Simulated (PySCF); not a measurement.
The multiplicity was assumed; other spin states weren't computed. The geometry has D3h symmetry (within 0.05 Å) and had no frequency check at the DFT level, so a distortion to lower symmetry isn't ruled out.

B3LYP has the VWN-RPA correlation part, as in Gaussian. Excitations are Tamm–Dancoff values on a coarser integration grid. The basis has no diffuse functions, so Rydberg states are missing or too high.

**Si3O6 started as a ring (charge 0, multiplicity 1)**

These are B3LYP-D3(BJ)/def2-SVP (PySCF) values and carry that method's errors.

HOMO: -8.97 eV
dipole moment: 0.000 e·Å
LUMO: -3.34 eV
HOMO–LUMO gap: 5.63 eV
S1 excitation (TDA): 4.59 eV
S1 oscillator strength: 0.000
T1 excitation (TDA): 4.32 eV
S1–T1 gap (TDA): 0.27 eV
total energy: -1319.5218 Ha
cost: roughly 3 core-minutes

```xyz
9

Si     1.7408     0.0409     0.3075
Si    -0.8223     1.4374    -0.6198
Si    -0.9184    -1.4783     0.3122
O      0.7819     1.2587    -0.2658
O     -1.4820    -0.0348    -0.2618
O      0.7002    -1.2238     0.5277
O      3.2345     0.0761     0.5714
O     -1.5281     2.6709    -1.1516
O     -1.7065    -2.7469     0.5802
```
